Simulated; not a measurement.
**Telling isomers of CH6BISi apart by their spectra**

These gas-phase data were calculated for one isomer of CH6BISi at PBE-D3(BJ)/def2-SVP (harmonic, unscaled wavenumbers; equilibrium rotational constants with average atomic masses):

* rotational constants: 9.614, 0.9695, 0.9227 GHz
* all wavenumbers above 1500 cm⁻¹: 3070, 2989, 2586, 2188, 2178, 2163

Candidates:

(1) `[SiH3]CBI`, a singlet
(2) `BC[SiH2]I`, a singlet

**Question.** Which candidate do the data belong to?

**Answer.** Candidate (1). 1 mode lies between 2350 and 2900 cm⁻¹, one for each B–H bond, while (2) has 2.

The same quantities for all candidates:

```tsv
	rotational constants (GHz)	wavenumbers above 1500 cm⁻¹	E above the lowest, PBE-D3(BJ)/def2-SVP (kcal/mol)
(1)	9.614, 0.9695, 0.9227	3070, 2989, 2586, 2188, 2178, 2163	0.0
(2)	13.06, 1.042, 0.9909	3070, 2990, 2594, 2505, 2194, 2180	1.7
```

Each candidate is one conformer. Atoms past krypton carry core potentials. Programs: an electronic-structure code.

Timing: 4 timed runs behind this (inputs of 10 atoms) took 17 to 71 s of wall time each, on 2 threads of Intel Xeon at 2.7 GHz. The hosts were shared with other jobs. The program was a development build.
